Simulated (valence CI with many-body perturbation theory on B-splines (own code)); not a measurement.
E1 line list for Sg XCII

Computed by valence CI with perturbative core correlation (CI+MBPT): five valence electrons over a frozen Dirac-Fock core [Ne], a basis of 9 s, 9 p, 8 d, 6 f, 3 g, 1 h functions for each j, with the one-electron correlation potential Σ1 (screened to all orders), the two-electron term Σ2, the three-electron term Σ3, Breit, model QED; selected single and double excitations, second order for the rest (own B-spline code, finite nucleus).

No measured spectrum was set against this ion. As an estimate, large intervals hold to a few tenths of a per cent, small ones and those within an open d or f shell to about a per cent. Among the levels kept, up to 630 cm⁻¹ of a level comes from second order outside the variational space, and about a tenth of that is noise between levels of different J, which matters for small intervals.

Lines 151 to 200 of 225 in falling wavelength, among levels below 28114 × 10³ cm⁻¹, chosen from the strongest by gf and those to the six lowest levels. Wavelengths and rates use the calculated energies. Electric multipoles are in the length gauge, E1 and E2 with the static RPA response of the core. Weak lines are less certain than strong ones. Lines between different terms over intervals too small for the method are left out, as are lines whose strength nearly cancels. The highest levels of a list are the least certain.

Levels are named by their leading jj configuration (3d3/2^4 stands for four electrons in 3d with j = 3/2), which in mixed levels can hold well under half, so a name can repeat and another be missing. Letters in brackets count levels of one name in rising energy.

| λ vac (Å) | Upper | Lower | A (s⁻¹) | log gf | Branch % |
| --- | --- | --- | --- | --- | --- |
| 14.75 | (3s^2 3p1/2 3p3/2 3d5/2) J=3/2 [b] | (3s^2 3p1/2 3p3/2^2) J=5/2 | 3.05e+11 | -1.40 | 11.5 |
| 14.72 | (3s 3p1/2^2 3p3/2 3d5/2) J=7/2 [b] | (3s 3p1/2^2 3p3/2^2) J=5/2 | 9.99e+11 | -0.59 | 4.4 |
| 14.72 | (3s^2 3p1/2 3d3/2 3d5/2) J=3/2 [a] | (3s^2 3p1/2 3p3/2 3d3/2) J=3/2 [a] | 3.68e+11 | -1.32 | 7.9 |
| 14.49 | (3s^2 3p1/2 3d3/2 3d5/2) J=5/2 [a] | (3s 3p1/2^2 3p3/2^2) J=5/2 | 7.56e+10 | -1.85 | 2.2 |
| 14.47 | (3s^2 3p1/2 3p3/2 3d5/2) J=3/2 [b] | (3s^2 3p1/2 3p3/2^2) J=3/2 | 1.11e+09 | -3.86 | 0.0 |
| 14.46 | (3s^2 3p1/2 3d3/2 3d5/2) J=7/2 [a] | (3s 3p1/2^2 3p3/2^2) J=5/2 | 1.32e+11 | -1.48 | 2.5 |
| 14.42 | (3s^2 3p1/2 3p3/2 3d5/2) J=1/2 | (3s^2 3p1/2 3p3/2^2) J=3/2 | 2.85e+11 | -1.75 | 8.5 |
| 14.28 | (3s 3p1/2^2 3p3/2 3d5/2) J=3/2 [b] | (3s 3p1/2^2 3p3/2^2) J=5/2 | 1.15e+11 | -1.85 | 0.8 |
| 12.16 | (3s 3p1/2^2 3d3/2^2) J=3/2 | (3s^2 3p1/2 3p3/2^2) J=1/2 | 4.15e+06 | -6.43 | 0.0 |
| 11.86 | (3s 3p1/2^2 3d3/2^2) J=3/2 | (3s^2 3p1/2 3p3/2^2) J=5/2 | 3.09e+07 | -5.58 | 0.0 |
| 11.68 | (3s 3p1/2^2 3d3/2^2) J=3/2 | (3s^2 3p1/2 3p3/2^2) J=3/2 | 8.31e+05 | -7.17 | 0.0 |
| 11.67 | (3s 3p1/2^2 3d3/2^2) J=5/2 | (3s^2 3p1/2 3p3/2^2) J=5/2 | 2.40e+07 | -5.53 | 0.0 |
| 11.57 | (3s 3p1/2^2 3d3/2^2) J=1/2 | (3s^2 3p1/2 3p3/2^2) J=1/2 | 1.64e+06 | -7.18 | 0.0 |
| 11.50 | (3s 3p1/2^2 3d3/2^2) J=5/2 | (3s^2 3p1/2 3p3/2^2) J=3/2 | 1.35e+08 | -4.79 | 0.0 |
| 11.13 | (3s 3p1/2^2 3d3/2^2) J=1/2 | (3s^2 3p1/2 3p3/2^2) J=3/2 | 7.09e+07 | -5.58 | 0.0 |
| 9.180 | (3s^2 3p1/2 3p3/2^2) J=3/2 | (3s^2 3p1/2^2 3d5/2) J=5/2 | 3.47e+07 | -5.76 | 0.0 |
| 9.074 | (3s^2 3p1/2 3p3/2^2) J=5/2 | (3s^2 3p1/2^2 3d5/2) J=5/2 | 1.43e+09 | -3.98 | 2.5 |
| 6.900 | (3s^2 3p1/2 3p3/2^2) J=3/2 | (3s^2 3p1/2^2 3d3/2) J=3/2 | 3.93e+07 | -5.95 | 0.0 |
| 6.840 | (3s^2 3p1/2 3p3/2^2) J=5/2 | (3s^2 3p1/2^2 3d3/2) J=3/2 | 3.15e+10 | -2.88 | 55.4 |
| 6.745 | (3s^2 3p1/2 3p3/2^2) J=1/2 | (3s^2 3p1/2^2 3d3/2) J=3/2 | 3.19e+09 | -4.36 | 5.9 |
| 6.101 | (3s 3p1/2^2 3p3/2 3d3/2) J=5/2 [a] | (3s^2 3p1/2^2 3d5/2) J=5/2 | 5.62e+08 | -4.73 | 0.1 |
| 6.094 | (3s 3p1/2^2 3p3/2 3d3/2) J=3/2 [a] | (3s^2 3p1/2^2 3d5/2) J=5/2 | 1.19e+09 | -4.58 | 0.1 |
| 6.047 | (3s 3p1/2^2 3p3/2 3d3/2) J=7/2 | (3s^2 3p1/2^2 3d5/2) J=5/2 | 1.65e+11 | -2.14 | 58.7 |
| 5.981 | (3s 3p1/2^2 3p3/2 3d3/2) J=3/2 [b] | (3s^2 3p1/2^2 3d5/2) J=5/2 | 1.79e+10 | -3.42 | 0.2 |
| 5.978 | (3s^2 3p1/2 3d3/2^2) J=5/2 | (3s^2 3p1/2^2 3d5/2) J=5/2 | 1.91e+10 | -3.21 | 0.4 |
| 5.852 | (3s 3p1/2^2 3p3/2 3d3/2) J=5/2 [b] | (3s^2 3p1/2^2 3d5/2) J=5/2 | 1.14e+10 | -3.46 | 0.0 |
| 5.659 | (3s^2 3p1/2 3d3/2^2) J=3/2 | (3s^2 3p1/2^2 3d5/2) J=5/2 | 2.09e+10 | -3.40 | 0.0 |
| 5.003 | (3s 3p1/2^2 3p3/2 3d3/2) J=5/2 [a] | (3s^2 3p1/2^2 3d3/2) J=3/2 | 2.86e+11 | -2.19 | 71.5 |
| 4.998 | (3s 3p1/2^2 3p3/2 3d3/2) J=3/2 [a] | (3s^2 3p1/2^2 3d3/2) J=3/2 | 1.82e+12 | -1.56 | 92.7 |
| 4.995 | (3s 3p1/2^2 3p3/2 3d5/2) J=5/2 | (3s^2 3p1/2^2 3d5/2) J=5/2 | 6.54e+12 | -0.83 | 79.6 |
| 4.992 | (3s 3p1/2^2 3p3/2^2) J=5/2 | (3s^2 3p1/2^2 3p3/2) J=3/2 | 8.96e+12 | -0.70 | 99.2 |
| 4.986 | (3s 3p1/2^2 3p3/2 3d3/2) J=1/2 [a] | (3s^2 3p1/2^2 3d3/2) J=3/2 | 2.99e+11 | -2.65 | 72.9 |
| 4.973 | (3s 3p1/2^2 3p3/2 3d5/2) J=7/2 [a] | (3s^2 3p1/2^2 3d5/2) J=5/2 | 9.74e+11 | -1.54 | 27.6 |
| 4.958 | (3s 3p1/2^2 3p3/2 3d5/2) J=3/2 [a] | (3s^2 3p1/2^2 3d5/2) J=5/2 | 4.59e+12 | -1.17 | 69.5 |
| 4.936 | (3s 3p1/2^2 3p3/2 3d5/2) J=7/2 [b] | (3s^2 3p1/2^2 3d5/2) J=5/2 | 2.15e+13 | -0.20 | 94.0 |
| 4.933 | (3s^2 3p1/2 3p3/2 3d3/2) J=3/2 [a] | (3s^2 3p1/2^2 3p3/2) J=3/2 | 7.24e+12 | -0.98 | 98.5 |
| 4.922 | (3s 3p1/2^2 3p3/2 3d3/2) J=3/2 [b] | (3s^2 3p1/2^2 3d3/2) J=3/2 | 1.04e+13 | -0.82 | 97.9 |
| 4.920 | (3s^2 3p1/2 3d3/2^2) J=5/2 | (3s^2 3p1/2^2 3d3/2) J=3/2 | 5.05e+12 | -0.96 | 97.3 |
| 4.912 | (3s^2 3p1/2 3p3/2 3d3/2) J=5/2 [a] | (3s^2 3p1/2^2 3p3/2) J=3/2 | 2.58e+10 | -3.25 | 31.2 |
| 4.910 | (3s^2 3p1/2 3d3/2 3d5/2) J=5/2 [a] | (3s^2 3p1/2^2 3d5/2) J=5/2 | 4.80e+11 | -1.98 | 13.9 |
| 4.908 | (3s^2 3p1/2 3p3/2 3d3/2) J=1/2 [a] | (3s^2 3p1/2^2 3p3/2) J=3/2 | 8.36e+12 | -1.22 | 99.4 |
| 4.907 | (3s^2 3p1/2 3d3/2 3d5/2) J=7/2 [a] | (3s^2 3p1/2^2 3d5/2) J=5/2 | 2.82e+12 | -1.09 | 53.5 |
| 4.892 | (3s^2 3p1/2 3p3/2 3d3/2) J=1/2 [b] | (3s^2 3p1/2^2 3p3/2) J=3/2 | 3.33e+12 | -1.62 | 96.4 |
| 4.888 | (3s^2 3p1/2 3p3/2 3d3/2) J=3/2 [b] | (3s^2 3p1/2^2 3p3/2) J=3/2 | 1.03e+13 | -0.83 | 98.9 |
| 4.886 | (3s 3p1/2^2 3p3/2 3d5/2) J=3/2 [b] | (3s^2 3p1/2^2 3d5/2) J=5/2 | 1.22e+13 | -0.76 | 83.2 |
| 4.881 | (3s^2 3p1/2 3d3/2 3d5/2) J=5/2 [b] | (3s^2 3p1/2^2 3d5/2) J=5/2 | 5.95e+12 | -0.89 | 65.7 |
| 4.881 | (3s 3p1/2^2 3p3/2 3d3/2) J=1/2 [b] | (3s^2 3p1/2^2 3d3/2) J=3/2 | 2.71e+13 | -0.71 | 99.2 |
| 4.877 | (3s^2 3p1/2 3d3/2 3d5/2) J=3/2 [a] | (3s^2 3p1/2^2 3d5/2) J=5/2 | 1.88e+12 | -1.57 | 40.1 |
| 4.834 | (3s 3p1/2^2 3p3/2 3d3/2) J=5/2 [b] | (3s^2 3p1/2^2 3d3/2) J=3/2 | 1.11e+14 | 0.37 | 99.9 |
| 4.775 | (3s^2 3p1/2 3p3/2 3d3/2) J=5/2 [b] | (3s^2 3p1/2^2 3p3/2) J=3/2 | 9.64e+13 | 0.30 | 100.0 |

Q: How does gf follow from A for the line at 14.75 Å?

A: gf = 1.4992 × (2J+1)_upper × A / σ², with σ = 6781808 cm⁻¹ and 2J+1 = 4: gf = 0.0397.

Run time: the calculation behind this needed 2.8 min of wall time on one thread of Arm Neoverse V1. The host was shared with other jobs, which can slow a run.
